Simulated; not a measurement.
Q: Coulomb parameter of the 4f shell of the dysprosium ion Dy+ in the model configuration [Xe] 4f8.5 6s1 6p1.5, as a second difference U = [E(n + 0.25) + E(n - 0.25) - 2 E(n)] / (0.25)^2 with all orbitals relaxed. "Bare": the charge of the atom changes with n. "Screened": the 6p shell takes up the change at fixed total charge, which measures U(4f,4f) + U(6p,6p) - 2 U(4f,6p). Method: scalar-relativistic Kohn-Sham, PBE, spin-unpolarised, spherical densities, finite nucleus; Fermi nuclear charge, rms radius 5.2218 fm; computed with a radial shooting solver on a logarithmic mesh with Libxc functionals. Estimate both.

A: U(bare) = 17.433 eV, U(screened by 6p) = 9.713 eV, against the Slater integral F0(4f,4f) = 32.145 eV with frozen orbitals.

Time and hardware: 5 timed runs behind this needed 0.15 to 0.16 s of wall time each (median 0.15 s), on one thread (processor not recorded).
